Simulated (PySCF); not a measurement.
Calculation: PBE-D3(BJ)/def2-TZVP // B3LYP-D3(BJ)/def2-TZVP (PySCF). Isolated molecules, 0 K electronic values unless said otherwise. One relaxed conformer stands for a flexible species; it need not be the lowest. Delta-SCF ions had no search for a lower state. 

Reference species (SMILES): `C#CCN` (neutral, multiplicity 1).

```yaml
vertical ionisation energy (Delta-SCF): 9.30 eV
HOMO: -5.79 eV
```

Changed species: `NC1=CC1`.

### Question
Predict the effect on the vertical ionisation energy (Delta-SCF) and HOMO.

### Answer
the vertical ionisation energy (Delta-SCF) drops by 1.30 eV, to 8.00 eV; the HOMO rises by 1.06 eV, to -4.73 eV.
